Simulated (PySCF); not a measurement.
In(F)2(Cl)(HOMe) (CH4ClF2InO), SMILES OC.[F][In]([Cl])[F] (of its parts, which are bonded in the computed structure), neutral, multiplicity 1.

Geometry: PBE0-D3(BJ)/def2-SVP. The structure was generated by enumeration; whether it is a known compound was not checked. The def2 effective core potentials stand for the cores of In; spin–orbit coupling is left out.

Computed with PySCF with PBE/def2-TZVP.

Gas-phase values at a fixed geometry.

Computed frontier levels, gap, dipole moment and polarisability:
```
Quantity                                                                                                        Result
---------------------------------------------------------------------------------------------  -----------------------
highest occupied level                                                                                        -7.76 eV
lowest empty level                                                                                            -3.19 eV
orbital gap                                                                                                    4.57 eV
dipole moment                                                                                                0.782 e·Å
quadrupole, principal values (traceless, Buckingham form, about the centre of nuclear charge)  -9.74, -6.60, 16.34 D·Å
mean static polarisability                                                                        64.0 bohr³ (9.49 Å³)
polarisability, principal values                                                                54.6, 57.2, 80.4 bohr³
```
